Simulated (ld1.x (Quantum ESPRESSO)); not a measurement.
**Logarithmic derivatives: W (Z = 74), ultrasoft**

W (Z = 74), ultrasoft, made with ld1.x (Quantum ESPRESSO) 7.5 (BLYP, scalar-relativistic). Core [Xe], reference 4f14 5d4 6s2 6p0. Waves: 6s (bound): rcut 2.65, rcutus 2.85 bohr; 6s channel at 1.45 Ry: rcut 2.65, rcutus 2.85 bohr; 6p (bound, empty): rcut 3.20, rcutus 4.45 bohr; 6p channel at 1.35 Ry: rcut 3.20, rcutus 4.45 bohr; 5d (bound): rcut 2.20, rcutus 2.40 bohr; 5d channel at 4 Ry: rcut 2.20, rcutus 2.40 bohr; 4f (bound): rcut 0.75, rcutus 0.95 bohr; 4f channel at 1.2 Ry: rcut 0.75, rcutus 0.95 bohr. Local part: all-electron potential smoothed inside 4.25 bohr (lloc = -1). Core correction: none. Augmentation charge: PSQ, inside the norm-conserving radii.

The phase is arctan(r·u′/u) with u = r·R(r), unwrapped; energies in Ry, scanned from -4 to 5 Ry. A pole is an energy at which the radial function vanishes at the test radius. The pseudo phase is shifted by a multiple of π to meet the all-electron one at the reference energy, and phase errors are pseudo minus all-electron; the curves can meet again beyond the range given. Levels narrower than the energy grid can be missing from the lists of poles. Where the grid stepped over a known ghost or core level, its pole and its step of π were put in at the level’s energy.

Task: For each channel, where are the poles, and over which energies does the pseudopotential scatter like the atom?

Result:

```json
{"channel": "s", "radius (bohr)": "4.84", "reference energy (Ry)": "-0.41", "poles, all-electron": "-0.27, 1.80", "poles, pseudo": "-0.27, 1.80", "unbroken range about the reference energy with phases within 0.05 rad": "the whole range", "phase error 1 Ry above the reference energy (rad)": "+0.001"}
{"channel": "p", "radius (bohr)": "4.84", "reference energy (Ry)": "-0.10", "poles, all-electron": "-3.16, 0.29, 2.53", "poles, pseudo": "0.29, 2.61", "unbroken range about the reference energy with phases within 0.05 rad": "-3.2 to 3.4", "phase error 1 Ry above the reference energy (rad)": "+0.003"}
{"channel": "d", "radius (bohr)": "4.84", "reference energy (Ry)": "-0.32", "poles, all-electron": "-0.29, 1.29, 3.86", "poles, pseudo": "-0.29, 1.42, 3.86", "unbroken range about the reference energy with phases within 0.05 rad": "below 0.2", "phase error 1 Ry above the reference energy (rad)": "+0.165"}
{"channel": "f", "radius (bohr)": "4.84", "reference energy (Ry)": "-2.42", "poles, all-electron": "1.26, 3.13", "poles, pseudo": "1.26, 3.49", "unbroken range about the reference energy with phases within 0.05 rad": "below 1.9", "phase error 1 Ry above the reference energy (rad)": "+0.000"}
```

The ghost test of this file was not conclusive. Its overlap operator is not positive definite in a basis up to 400 Ry (lowest eigenvalue p -3.49), so the file is unfit for use: the generalised eigenproblem breaks down once the basis is large enough, and its test numbers describe a broken file.

Phases in the d channel:

```csv
E (Ry),all-electron,pseudo
-4.00,1.468,1.468
-3.52,1.461,1.461
-3.04,1.453,1.453
-2.56,1.442,1.442
-2.08,1.428,1.429
-1.60,1.409,1.409
-1.12,1.377,1.377
-0.64,1.305,1.307
-0.16,-1.813,-1.807
0.32,-2.429,-2.305
0.80,-4.460,-4.364
1.28,-4.710,-4.672
1.76,-4.842,-4.796
2.24,-5.230,-5.031
2.72,-7.518,-7.394
3.20,-7.760,-7.752
3.68,-7.835,-7.834
4.16,-7.886,-7.885
4.64,-7.945,-7.941
```

Cost: the calculation behind this needed 4.1 s of wall time on one thread (processor not recorded).
